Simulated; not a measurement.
`[CH3][Zn][TeH]` + `N[AsH2]` → `N[AsH][TeH]` + `[CH3][ZnH]`  (ligand exchange at a Te–Zn bond)

Gas-phase electronic energies from the program, PBE0-D4/def2-TZVP geometries. CBS: MP2 limit from def2 TZ/QZ plus the TZ coupled-cluster correction, frozen cores. DFT in def2-TZVPP. B3LYP here is the variant with VWN-RPA as its local correlation; programs differ in this. def2 core potentials past Kr. For As, Te outer-core shells are correlated without core-valence functions, which leaves a few kJ/mol of doubt a bond. Scalar relativity is left out up to krypton. One conformer a species, not always the lowest.

```json
{"level": "B3LYP-D4", "ΔE (kJ/mol)": "51.7", "difference from CCSD(T)/CBS": "-15.8"}
{"level": "r2SCANh-D4", "ΔE (kJ/mol)": "58.2", "difference from CCSD(T)/CBS": "-9.3"}
{"level": "CAM-B3LYP-D4", "ΔE (kJ/mol)": "59.5", "difference from CCSD(T)/CBS": "-8.0"}
{"level": "ωB97X-V", "ΔE (kJ/mol)": "63.8", "difference from CCSD(T)/CBS": "-3.7"}
{"level": "ωB97M-V", "ΔE (kJ/mol)": "61.7", "difference from CCSD(T)/CBS": "-5.8"}
{"level": "PBE-QIDH", "ΔE (kJ/mol)": "67.4", "difference from CCSD(T)/CBS": "-0.1"}
{"level": "BLYP", "ΔE (kJ/mol)": "49.6", "difference from CCSD(T)/CBS": "-17.9"}
{"level": "PBE0", "ΔE (kJ/mol)": "61.0", "difference from CCSD(T)/CBS": "-6.5"}
{"level": "r2SCANh", "ΔE (kJ/mol)": "59.0", "difference from CCSD(T)/CBS": "-8.5"}
{"level": "r2SCAN0", "ΔE (kJ/mol)": "64.0", "difference from CCSD(T)/CBS": "-3.5"}
{"level": "HF/def2-SVP", "ΔE (kJ/mol)": "92.4", "difference from CCSD(T)/CBS": "24.9"}
{"level": "CCSD/def2-SVP", "ΔE (kJ/mol)": "79.2", "difference from CCSD(T)/CBS": "11.7"}
{"level": "CCSD/def2-TZVPP", "ΔE (kJ/mol)": "68.8", "difference from CCSD(T)/CBS": "1.3"}
{"level": "MP2/def2-QZVPP", "ΔE (kJ/mol)": "65.6", "difference from CCSD(T)/CBS": "-1.9"}
{"level": "SCS-MP2/def2-QZVPP", "ΔE (kJ/mol)": "66.4", "difference from CCSD(T)/CBS": "-1.1"}
{"level": "MP2/CBS(def2)", "ΔE (kJ/mol)": "66.9", "difference from CCSD(T)/CBS": "-0.6"}
{"level": "CCSD(T)/CBS", "ΔE (kJ/mol)": "67.5", "difference from CCSD(T)/CBS": "0"}
```

Largest T1 diagnostic among the species: 0.014.

The D4 term adds −6.5 kJ/mol with B3LYP and −3.4 kJ/mol with PBE0; it sums over pairs of atoms, weighted by their polarisabilities, and B3LYP, whose exchange is more repulsive, gets the larger term. From PBE to PBE0 (25 % exact exchange), in def2-TZVPP and without D4, ΔE moves by +10.8 kJ/mol. Leaving LDA and LC-ωPBE aside and taking each functional with its dispersion term where it has one, the values, not all of them listed here, spread over 25.9 kJ/mol, from BLYP-D4 to PBE-QIDH.

Wall-clock times of runs on species here (6 to 7 atoms): BLYP-D4/def2-TZVPP single point (4 runs), 0.85 to 2.7 s each on 2 to 4 threads; CAM-B3LYP-D4/def2-TZVPP single point (4 runs), 1.1 to 4.8 s each on 2 to 4 threads; B3LYP-D4/def2-TZVPP single point (4 runs), 1.4 to 6 s each on 2 to 4 threads; CCSD(T)/def2-SVP single point (2 runs), 1.9 to 8 s each on 2 threads; PBE0-D4/def2-TZVP relaxation (4 runs), 3.7 to 47 s each on 2 to 4 threads; CCSD(T)/def2-TZVPP single point (2 runs), 14 s to 2.5 min each on 2 threads. They ran on various Arm Neoverse and Intel Xeon processors. The hosts were shared, so the times are rough. The program was a development build.
